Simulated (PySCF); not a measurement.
Mean harmonic wavenumber (cm⁻¹) of eight silicon and germanium compounds: PBE-D3(BJ) beside B3LYP-D3(BJ), computed with PySCF for isolated molecules in the bases named; differences from unrounded values. The eight are the first of their class met in an unordered collection, after screening for sound electronic states; none was chosen by its value. Each level has its own optimised geometry.

```json
[
 {"molecule": "C4H9NSi, SMILES C#C[Si@H](C)NC", "basis": "def2-SVP", "B3LYP-D3(BJ)": "1338"},
 {"molecule": "Si(F)(OH)2(NH2) (FH₄NO₂Si), SMILES F[Si](O)(N)O", "basis": "def2-SVP", "B3LYP-D3(BJ)": "1207"},
 {"molecule": "C₃H₁₁FSi₂, SMILES C([SiH2][SiH2]F)(C)C", "basis": "def2-SVP", "B3LYP-D3(BJ)": "1274"},
 {"molecule": "C₄H₉NSi, SMILES C(#C)CC[SiH2]N", "basis": "def2-SVP", "B3LYP-D3(BJ)": "1321"},
 {"molecule": "Si(Br)(Me)(OH)2 (CH5BrO2Si), SMILES C[Si](O)(O)Br", "basis": "def2-SVP", "B3LYP-D3(BJ)": "1213"},
 {"molecule": "CH₈OSi₂, SMILES [SiH3]CO[SiH3]", "basis": "def2-SVP", "B3LYP-D3(BJ)": "1196"},
 {"molecule": "C₃H₆Cl₂Si, SMILES C/C=C/[SiH](Cl)Cl", "basis": "def2-SVP", "B3LYP-D3(BJ)": "1211"},
 {"molecule": "C₃H₁₂OSi₂, SMILES C[SiH2]CO[SiH2]C", "basis": "def2-SVP", "B3LYP-D3(BJ)": "1274"}
]
```

Task: Estimate the PBE-D3(BJ) values and say how PBE-D3(BJ) differs from B3LYP-D3(BJ) over the set. (An estimate is asked for; the answer gives what the named calculation found.)

Result: 
| molecule | PBE-D3(BJ) | difference |
|---|---|---|
| C4H9NSi, SMILES C#C[Si@H](C)NC | 1302 | -36 |
| Si(F)(OH)2(NH2) (FH₄NO₂Si), SMILES F[Si](O)(N)O | 1177 | -30 |
| C₃H₁₁FSi₂, SMILES C([SiH2][SiH2]F)(C)C | 1238 | -36 |
| C₄H₉NSi, SMILES C(#C)CC[SiH2]N | 1286 | -35 |
| Si(Br)(Me)(OH)2 (CH5BrO2Si), SMILES C[Si](O)(O)Br | 1182 | -31 |
| CH₈OSi₂, SMILES [SiH3]CO[SiH3] | 1158 | -38 |
| C₃H₆Cl₂Si, SMILES C/C=C/[SiH](Cl)Cl | 1178 | -33 |
| C₃H₁₂OSi₂, SMILES C[SiH2]CO[SiH2]C | 1239 | -35 |
PBE-D3(BJ) lies below B3LYP-D3(BJ) in 8 and above it in 0 of the eight; the mean signed difference is -34 and the largest -38 cm⁻¹.
